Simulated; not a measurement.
Consider the hydrogenolysis of a B–C bond: `BC1(C)C=N1` + H₂ → BH₃ + `CC1C=N1`.

Program: an electronic-structure code. Geometries: PBE0-D4/def2-TZVP. ΔE: electronic, gas phase. CBS: MP2 limit from def2 TZ/QZ plus the TZ coupled-cluster correction, frozen cores. This one scheme is used for every species. DFT in def2-TZVPP. B3LYP here is the variant with VWN-RPA as its local correlation; programs differ in this. HSE06 is defined as in plane-wave codes.

`BC1(C)C=N1`:

Z-matrix (Å, degrees):
```
C
C 1 1.508
C 1 1.482 2 117.7
B 1 1.526 2 122.3 3 -158.2
N 1 1.594 2 114.6 3 52.6
H 2 1.092 1 111.9 3 -17.1
H 2 1.093 1 110.5 3 103.5
H 2 1.093 1 110.9 3 -137.6
H 3 1.083 1 147.3 2 -76.4
H 4 1.196 1 119.7 2 -169.4
H 4 1.198 1 120.4 2 12.5
```

H₂:

Z-matrix (Å, degrees):
```
H
H 1 0.746
```

BH₃:

```xyz
4

B     0.000    0.000    0.000
H     0.890   -0.793   -0.049
H    -0.012    0.831    0.857
H    -0.878   -0.038   -0.808
```

`CC1C=N1`:

Z-matrix (Å, degrees):
```
C
C 1 1.499
H 1 1.093 2 110.9
H 1 1.092 2 111.0 3 120.2
H 1 1.094 2 110.9 3 -119.6
C 2 1.443 1 123.2 3 -141.1
N 2 1.527 1 118.6 3 -82.8
H 2 1.089 1 115.5 3 58.5
H 6 1.084 2 152.6 1 -76.7
```

```tsv
level	ΔE (kJ/mol)	difference from CCSD(T)/CBS
LDA (SPW92)	23.0	18.2
PBE-D4	17.3	12.5
revPBE-D4	20.3	15.5
BLYP-D4	15.8	11.0
r2SCAN-D4	13.7	8.9
B97M-V	7.9	3.1
PBE0-D4	6.3	1.5
B3LYP-D4	6.3	1.5
r2SCANh-D4	10.2	5.4
BHLYP-D4	-5.5	-10.3
CAM-B3LYP-D4	-0.3	-5.1
ωB97X-V	-1.4	-6.2
ωB97M-V	4.0	-0.8
B2PLYP	1.3	-3.5
PBE-QIDH	1.1	-3.7
PBE	12.0	7.2
revPBE	7.0	2.2
r2SCAN	12.3	7.5
PBE0	1.7	-3.1
B3LYP	-2.2	-7.0
r2SCAN0	3.5	-1.3
HSE06	2.2	-2.6
BHLYP	-12.2	-17.0
CAM-B3LYP	-5.0	-9.8
LC-ωPBE	-6.6	-11.4
RPA@PBE/def2-TZVPP	0.2	-4.6
HF/def2-SVP	-35.0	-39.8
MP2/def2-SVP	4.3	-0.5
CCSD/def2-SVP	-8.7	-13.5
CCSD(T)/def2-SVP	-1.6	-6.4
HF/def2-TZVPP	-32.1	-36.9
MP2/def2-TZVPP	9.0	4.2
SCS-MP2/def2-TZVPP	0.4	-4.4
CCSD/def2-TZVPP	-5.6	-10.4
CCSD(T)/def2-TZVPP	2.3	-2.5
HF/def2-QZVPP	-32.0	-36.8
MP2/def2-QZVPP	10.5	5.7
SCS-MP2/def2-QZVPP	1.8	-3.0
MP2/CBS(def2)	11.4	6.6
CCSD/CBS(def2)	-3.2	-8.0
CCSD(T)/CBS	4.8	0
```

Largest T1 diagnostic among the species: 0.012.

In def2-TZVPP, CCSD(T) changes the Hartree–Fock value by +34.4 kJ/mol (the triples alone add +8.0 kJ/mol) and MP2 changes it by +41.1 kJ/mol. From r2SCAN to r2SCAN0 (25 % exact exchange), in def2-TZVPP and without D4, ΔE moves by −8.8 kJ/mol. The D4 term adds +8.5 kJ/mol with B3LYP and +4.6 kJ/mol with PBE0; it sums over pairs of atoms, weighted by their polarisabilities, and B3LYP, whose exchange is more repulsive, gets the larger term.

CCSD(T)/CBS has its own doubt, a few kJ/mol and more with outer-core shells, so smaller differences from it don't rank the levels.

Wall times of runs on species here (2 to 11 atoms): revPBE-D4/def2-TZVPP single point (4 runs), 0.1 to 2.5 s each; PBE-D4/def2-TZVPP single point (4 runs), 0.1 to 3.1 s each; B3LYP-D4/def2-TZVPP single point (4 runs), 0.1 to 5.5 s each; r2SCAN-D4/def2-TZVPP single point (4 runs), 0.2 to 5.5 s each; wB97M-V/def2-TZVPP single point (4 runs), 0.15 to 13 s each; PBE0-D4/def2-TZVP vibrational analysis (4 runs), 0.15 s to 3.2 min each. They ran on 2 threads of Arm Neoverse V1 or Arm Neoverse V2 (where recorded). Some hosts were shared with other jobs. The program was a development build.
